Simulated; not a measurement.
Sg IV, configuration [Rn] 5f14 6d3. Method: scalar-relativistic Kohn-Sham, BLYP, spin-polarised, spherical densities, point nucleus; open shells are filled with parallel spins first (spin-orbit coupling, left out, can overturn this in heavy ions); computed with a radial shooting solver on a logarithmic mesh with Libxc functionals.

Normalised radial functions P(r) = r R(r), r in bohr:

r,6s down,6p down
0.0005511,0.0872,0.0017
0.0006416,0.0947,0.0022
0.000747,0.1026,0.0028
0.0008696,0.1109,0.0035
0.001012,0.1195,0.0044
0.001179,0.1282,0.0056
0.001372,0.1369,0.0071
0.001584,0.1450,0.0088
0.001845,0.1531,0.0111
0.002147,0.1604,0.0140
0.0025,0.1664,0.0175
0.00291,0.1707,0.0220
0.003388,0.1725,0.0274
0.003944,0.1711,0.0342
0.004592,0.1656,0.0424
0.005345,0.1552,0.0523
0.006223,0.1389,0.0642
0.007245,0.1158,0.0781
0.008434,0.0852,0.0943
0.009818,0.0469,0.1124
0.01143,0.0014,0.1322
0.01331,-0.0501,0.1528
0.01549,-0.1048,0.1727
0.01789,-0.1559,0.1893
0.02083,-0.2033,0.2014
0.02425,-0.2367,0.2047
0.02823,-0.2477,0.1948
0.03286,-0.2283,0.1678
0.03825,-0.1728,0.1206
0.04453,-0.0810,0.0525
0.05184,0.0394,-0.0329
0.06036,0.1701,-0.1261
0.07026,0.2827,-0.2113
0.0818,0.3426,-0.2674
0.09523,0.3188,-0.2722
0.1109,0.1969,-0.2098
0.1291,-0.0072,-0.0801
0.1502,-0.2407,0.0939
0.1749,-0.4224,0.2649
0.202,-0.4702,0.3684
0.2352,-0.3419,0.3633
0.2738,-0.0484,0.2189
0.3187,0.3135,-0.0352
0.371,0.5960,-0.3162
0.4319,0.6615,-0.5144
0.5028,0.4501,-0.5370
0.5854,0.0144,-0.3513
0.6815,-0.5014,-0.0023
0.7933,-0.9304,0.4071
0.9236,-1.1574,0.7618
1.075,-1.1555,0.9783
1.252,-0.9768,1.0265
1.457,-0.7134,0.9284
1.696,-0.4525,0.7393
1.975,-0.2487,0.5221
2.281,-0.1226,0.3360
2.655,-0.0493,0.1861
3.091,-0.0164,0.0893
3.598,-0.0044,0.0363
4.189,-0.0009,0.0122
4.877,-0.0001,0.0033
5.677,0.0000,0.0007
6.609,0.0000,0.0001

6s down: eigenvalue -118.56 eV, 5 radial nodes at r = 0.0115, 0.0495, 0.128, 0.280, 0.588 bohr, <r> = 1.07 bohr, 90 % of the charge inside 1.52 bohr. 6p down: eigenvalue -66.956 eV, 4 radial nodes at r = 0.0490, 0.139, 0.313, 0.682 bohr, <r> = 1.35 bohr, 90 % of the charge inside 1.94 bohr.

Run time: the run behind this took 0.57 s of wall time on one thread (processor not recorded).
